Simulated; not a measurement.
Task: The mean radii <r> (bohr) of the occupied orbitals of an atom or ion are listed with their occupations. All-electron calculation, scalar-relativistic Kohn-Sham, PBE, spin-unpolarised, spherical densities, point nucleus. Program: a radial shooting solver on a logarithmic mesh with Libxc functionals.

| orbital | occ. | <r> |
|---|---|---|
| 1s | 2 | 0.01299 |
| 2s | 2 | 0.05451 |
| 2p | 6 | 0.05131 |
| 3s | 2 | 0.1407 |
| 3p | 6 | 0.1457 |
| 3d | 10 | 0.1327 |
| 4s | 2 | 0.3024 |
| 4p | 6 | 0.3266 |
| 4d | 10 | 0.3368 |
| 4f | 14 | 0.3267 |
| 5s | 2 | 0.5951 |
| 5p | 6 | 0.6519 |
| 5d | 1 | 0.7091 |

Name the element and its charge.

Result: Z = 95, americium, charge +26: Am26+ in [Xe] 4f14 5d1. The 1s radius gives Z: for a bare nucleus <r> = (2 gamma + 1)/(2Z) with gamma = sqrt(1 - (Z/c)^2), 0.01285 bohr for Z = 95, and screening makes it slightly larger (0.01299 here). The occupations add up to 69, and the charge is Z minus that.

Timing: the calculation behind this needed 0.24 s on one thread (processor not recorded).
